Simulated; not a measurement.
`OB[SiH2][ZnH]` + `BC` → `BC[SiH2]BO` + `[ZnH2]`  (formal exchange of groups at the Si–Zn bond)

Isolated molecules relaxed with PBE0-D4/def2-TZVP; ΔE leaves out vibrations. CBS: MP2 limit from def2 TZ/QZ plus the TZ coupled-cluster correction, frozen cores. This one scheme is used for every species. DFT in def2-TZVPP. B3LYP here is the variant with VWN-RPA as its local correlation; programs differ in this. Scalar relativity is left out up to krypton. One conformer a species, not always the lowest.

```csv
level,ΔE (kJ/mol),difference from CCSD(T)/CBS
PBE-D4,22.1,2.7
r2SCAN-D4,18.8,-0.6
PBE0-D4,22.1,2.7
B3LYP-D4,21.9,2.5
B2PLYP,22.7,3.3
PBE,26.7,7.3
r2SCAN,20.2,0.8
MP2/def2-TZVPP,12.6,-6.8
SCS-MP2/def2-TZVPP,14.8,-4.6
CCSD/def2-TZVPP,18.6,-0.8
CCSD(T)/def2-TZVPP,16.3,-3.1
HF/def2-QZVPP,29.4,10.0
MP2/def2-QZVPP,14.1,-5.3
SCS-MP2/def2-QZVPP,16.4,-3.0
HF/CBS(def2),29.3,9.9
MP2/CBS(def2),15.7,-3.7
CCSD(T)/CBS,19.4,0
```

Largest T1 diagnostic among the species: 0.016.

In def2-TZVPP, CCSD(T) changes the Hartree–Fock value by −13.7 kJ/mol (the triples alone add −2.3 kJ/mol) and MP2 changes it by −17.4 kJ/mol. The D4 term adds −7.1 kJ/mol with B3LYP and −3.9 kJ/mol with PBE0; it sums over pairs of atoms, weighted by their polarisabilities, and B3LYP, whose exchange is more repulsive, gets the larger term.

CCSD(T)/CBS has its own doubt, a few kJ/mol, so smaller differences from it don't rank the levels.

Wall times of runs on species here (3 to 13 atoms): PBE-D4/def2-TZVPP single point (4 runs), 0.85 to 2.7 s each; B3LYP-D4/def2-TZVPP single point (4 runs), 1.1 to 5 s each; PBE0-D4/def2-TZVP relaxation (4 runs), 3.4 to 47 s each; CCSD(T)/def2-TZVPP single point (2 runs), 7 s to 3.1 min each. They ran on 2 to 4 threads of Arm Neoverse V1 or Arm Neoverse V2 (where recorded). Some hosts were shared, so the times are rough. The program was a development build.
